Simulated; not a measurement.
Reactions of CH₇B₂FSi, SMILES `BB(C)[SiH2]F`.

Calculated with an electronic-structure code (gas phase, PBE0-D4/def2-TZVP geometries, no zero-point term in ΔE). CBS: MP2 limit from def2 TZ/QZ plus the TZ coupled-cluster correction, frozen cores. This one scheme is used for every species. Functionals use def2-TZVPP. def2 core potentials past Kr. For Ge, Sb, Se outer-core shells are correlated without core-valence functions, which leaves a few kJ/mol of doubt a bond. Scalar relativity is left out up to krypton. One conformer a species, not always the lowest.

```
                                                               reaction  ωB97X-V (eV)  PBE0-D4 (eV)
              `BB(C)[SiH2]F` + `CN[SiH3]` → `CN([SiH3])[SiH2]F` + `BBC`         -0.90         -0.78
    `BB(C)[SiH2]F` + `O[SiH](Cl)CCl` → `O[SiH](Cl)[SiH2]F` + `BB(C)CCl`          0.01          0.03
`BB(C)[SiH2]F` + `[F][AlH][SbH2]` → `CB(F)[SiH2]F` + `[BH2][AlH][SbH2]`          0.76          0.76
                              `BB(C)[SiH2]F` + NH₃ → `N[SiH2]F` + `BBC`         -0.83         -0.70
        `BB(C)[SiH2]F` + `C[SiH](F)Cl` → `BB(C)Cl` + `C[SiH](F)[SiH2]F`          0.24          0.25
   `BB(C)[SiH2]F` + `[BH2][GeH2][OH]` → `[BH2][GeH2][O][SiH2]F` + `BBC`         -1.40         -1.23
            `BB(C)[SiH2]F` + `B1N[SiH2]1` → `CN1B[SiH2]1` + `BB[SiH2]F`          0.60          0.63
         `BB(C)[SiH2]F` + `Cl[BH][SbH2]` → `BB(C)BCl` + `F[SiH2][SbH2]`         -0.31         -0.31
          `BB(C)[SiH2]F` + `CO[SiH](O)F` → `CO[SiH](F)O[SiH2]F` + `BBC`         -1.40         -1.24
                  `BB(C)[SiH2]F` + `OC[SeH]` → `F[SiH2]OC[SeH]` + `BBC`         -1.22         -1.06
```

(1) Give the CCSD(T)/CBS values in the same order. (Best estimate.)

Largest T1 diagnostic: 0.015, for `Cl[BH][SbH2]`.

## Answers

(1) The calculation gave: -0.95, 0.03, 0.80, -0.83, 0.24, -1.43, 0.62, -0.30, -1.44, -1.25 eV.

Wall times of runs on species here (4 to 13 atoms): PBE0-D4/def2-TZVPP single point (27 runs), 0.46 to 6.5 s each on 2 to 4 threads, plus one NVIDIA H100 GPU for one of the runs; PBE0-D4/def2-TZVP vibrational analysis (21 runs), 7.5 s to 3.1 min each on 2 to 4 threads. They ran on various AMD EPYC, Arm Neoverse and Intel Xeon processors (where recorded). Some hosts and some GPUs were shared, so the times are rough. The program was a development build.
